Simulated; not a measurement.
Results of a calculation; reference values are marked as such.
All-electron atom: Eu55+ in [He] 2s1 2p4 3d1 (not the ground configuration).

Level of theory: Dirac Kohn-Sham, PBEsol, spin-unpolarised, spherical densities, point nucleus; open shells fill j = l - 1/2 first (a radial shooting solver on a logarithmic mesh with Libxc functionals).

Energy parts (hartree):
part                       energy
total                  -6683.9041
kinetic                 7448.5163
electron-nucleus      -14473.2427
Hartree                  424.5990
exchange-correlation     -83.7766

Orbitals (lengths in bohr, moments of r in powers of bohr):
orbital,occ.,eigenvalue (hartree),<r^4>,<1/r>,<r^2>,small-component weight
1s1/2,2,-1961.275,1.210e-06,70.35,0.0006758,5.51e-02
2s1/2,1,-455.3619,0.0001674,17.33,0.009928,1.29e-02
2p1/2,2,-445.3907,0.0001004,17.24,0.007116,1.29e-02
2p3/2,2,-419.5531,0.0001285,15.33,0.008200,1.21e-02
3s1/2,0,-191.2824,0.004167,7.228,0.05349,5.31e-03
3p1/2,0,-187.8721,0.003430,7.179,0.04755,5.26e-03
3p3/2,0,-180.6763,0.004021,6.642,0.05170,5.04e-03
3d3/2,1,-176.7149,0.002262,6.557,0.03716,4.92e-03
3d5/2,0,-174.8266,0.002384,6.417,0.03829,4.86e-03
4d3/2,0,-98.40700,0.03358,3.644,0.1528,2.71e-03
4d5/2,0,-97.61389,0.03479,3.585,0.1557,2.69e-03
4f5/2,0,-96.62459,0.01886,3.542,0.1130,2.62e-03
4f7/2,0,-96.27474,0.01923,3.516,0.1143,2.61e-03

The highest occupied level is 3d3/2 at -4808.7 eV. The configuration is held as typed, so some empty levels lie below it. Summed over all electrons, <r^2> = 0.07907 bohr^2, which gives a Langevin (diamagnetic) susceptibility term of -0.0626 x 10^-6 cm^3/mol.

The run behind this took 0.05 s on one thread (processor not recorded).
